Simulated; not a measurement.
Reactions of `FCBCl`.

Calculated with an electronic-structure code (gas phase, PBE0-D4/def2-TZVP geometries, no zero-point term in ΔE). CCSD(T)/CBS is the MP2 limit (def2-TZVPP, def2-QZVPP) plus CCSD(T) − MP2 in def2-TZVPP, frozen cores. This one scheme is used for every species. DFT in def2-TZVPP. def2 core potentials past Kr. For Ga, Ge, Se, Zr outer-core shells are correlated without core-valence functions, which leaves a few kJ/mol of doubt a bond. Scalar relativity is left out up to krypton. One conformer a species, not always the lowest. Close contacts that the SMILES don't draw, and that count in the energies: Ga···O 2.32 Å in `C[CH](O)[GaH2]`.

| reaction | CCSD/CBS(def2) (kcal/mol) | B2PLYP (kcal/mol) | CCSD(T)/CBS(def2) (kcal/mol) |
| --- | --- | --- | --- |
| `FCBCl` + `CCNC` → `CCN(C)BCl` + `CF` | -36.0 | -35.7 | -36.8 |
| `FCBCl` + `COB(S)O[SiH3]` → `FCB(Cl)O[SiH3]` + `COBS` | -4.9 | -5.4 | -5.1 |
| `FCBCl` + `CCB(C)F` → `CBCF` + `CCB(F)Cl` | 0.3 | 0.3 | 0.3 |
| `FCBCl` + `C[CH](O)[GaH2]` → `FC[B](Cl)[GaH2]` + `CCO` | -6.5 | -5.9 | -5.7 |
| `FCBCl` + `BC=NB` → `BN=CBCF` + `BCl` | -1.6 | -1.7 | -1.6 |
| `FCBCl` + `FC[Se][SiH3]` → `[SiH3][Se]BCl` + `FCCF` | -23.9 | -23.0 | -24.1 |
| `FCBCl` + `Cl[CH2][GeH3]` → `FC[CH](Cl)[GeH3]` + `BCl` | 6.2 | 7.2 | 5.8 |
| `FCBCl` + H₂S → `SCBCl` + H–F | -11.4 | -8.9 | -12.1 |
| `FCBCl` + `C[O][Zr]([OH])([Cl])[c]1ccccc1` → `CB(Cl)CF` + `[OH][Zr]([OH])([Cl])[c]1ccccc1` | -24.8 | -23.1 | -24.7 |
| `FCBCl` + H₂O → `OBCl` + `CF` | -34.1 | -35.9 | -34.0 |

Largest T1 diagnostic: 0.017, for `BC=NB`.

Wall-clock times of runs on species here (2 to 20 atoms): PBE0-D4/def2-TZVPP single point (29 runs), 0.15 to 20 s each on 2 to 4 threads, plus one NVIDIA H100 GPU for 4 of the runs; PBE0-D4/def2-TZVP vibrational analysis (20 runs), 0.8 s to 5.1 min each on 2 to 4 threads, plus one NVIDIA H100 GPU for one of the runs. They ran on various AMD EPYC, Arm Neoverse and Intel Xeon processors (where recorded). Some hosts and some GPUs were shared, so the times are rough. The program was a development build.
